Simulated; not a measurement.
Basis sets compared for VCl2(IH)2 (C₆H₈Cl₂N₄V). Charge 0, multiplicity 4. Geometry r2SCAN-D4/def2-SVP. The program on 8 threads of Intel Xeon 6975P-C on a shared host; times are rough, and most runs start from earlier orbitals.

```xyz
21

V     1.128    1.412   -0.619
Cl   -0.426    3.108    0.036
Cl    2.829   -0.099   -1.354
C    -0.340    0.347   -1.609
N    -0.205   -0.792   -2.337
C    -1.404   -1.216   -2.871
C    -2.342   -0.304   -2.466
N    -1.665    0.627   -1.706
H     0.722   -1.209   -2.437
H    -1.501   -2.108   -3.486
H    -3.411   -0.252   -2.659
H    -2.030    1.465   -1.252
C     1.021    0.506    1.236
N     0.264    0.867    2.304
C     0.462    0.036    3.388
C     1.387   -0.892    2.990
N     1.704   -0.579    1.684
H    -0.342    1.684    2.228
H    -0.053    0.163    4.338
H     1.829   -1.728    3.527
H     2.373   -1.036    1.064
```

Binding counts from free atoms (V quartet, Cl doublet, C triplet, N quartet, H doublet) in the same basis, without a counterpoise term.

```csv
level,functions,energy (Eh),HOMO (eV),LUMO (eV),binding per atom (eV),wall time
PBE-D4/def2-SVP,247,-2315.1549,-2.47,-1.69,–,2.9 s
PBE0-D4/def2-SVP,247,-2315.2744,-4.48,-0.63,4.61,5.5 s
```

(1) Estimate the rows for PBE-D4/def2-TZVP, PBE0-D4/def2-TZVP.

Results:

(1) 
```
            level  functions  energy (Eh)  HOMO (eV)  LUMO (eV)  binding per atom (eV)  wall time
 PBE-D4/def2-TZVP        477   -2316.0875      -2.84      -1.98                      –      6.5 s
PBE0-D4/def2-TZVP        477   -2316.1957      -4.76      -0.86                      –       25 s
```
